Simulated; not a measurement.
Values are calculated unless marked as measured or tabulated.
All-electron atom: U III in [Rn] 5f2 7s1 7p1 (not the ground configuration). Level of theory: Dirac Kohn-Sham, BLYP, spin-unpolarised, spherical densities, finite nucleus; open shells fill j = l - 1/2 first; Fermi nuclear charge, rms radius 5.8571 fm (a radial shooting solver on a logarithmic mesh with Libxc functionals).

Normalised radial functions P(r) = r R(r) (large component), r in bohr:

r	6s1/2	5f5/2	7s1/2
0.0008851	0.0624	0.0000	0.0262
0.00143	0.0836	0.0000	0.0352
0.002312	0.1073	0.0000	0.0451
0.003736	0.1275	0.0000	0.0536
0.006037	0.1305	0.0000	0.0549
0.009835	0.0922	0.0001	0.0388
0.01589	-0.0083	0.0007	-0.0035
0.02569	-0.1475	0.0036	-0.0620
0.04151	-0.1880	0.0165	-0.0790
0.06709	0.0393	0.0643	0.0167
0.1084	0.2801	0.1939	0.1176
0.1752	-0.0913	0.3946	-0.0395
0.2831	-0.3419	0.4119	-0.1412
0.4576	0.4405	-0.0725	0.1886
0.7395	0.1400	-0.7449	0.0249
1.205	-0.9653	-0.8900	-0.3546
1.947	-0.6338	-0.5255	0.2226
3.146	-0.0938	-0.1618	0.6619
5.085	-0.0023	-0.0203	0.2895
8.217	0.0000	-0.0006	0.0244
13.28	0.0000	0.0000	0.0002

6s1/2: eigenvalue -67.473 eV, 5 radial nodes at r = 0.0154, 0.0634, 0.163, 0.359, 0.780 bohr, <r> = 1.45 bohr, 90 % of the charge inside 2.05 bohr. 5f5/2: eigenvalue -23.759 eV, 1 radial node at r = 0.435 bohr, <r> = 1.35 bohr, 90 % of the charge inside 2.13 bohr. 7s1/2: eigenvalue -17.589 eV, 6 radial nodes at r = 0.0154, 0.0634, 0.163, 0.356, 0.756, 1.70 bohr, <r> = 3.33 bohr, 90 % of the charge inside 4.70 bohr.

Cost: the run behind this took 0.18 s (wall time) on one thread (processor not recorded).
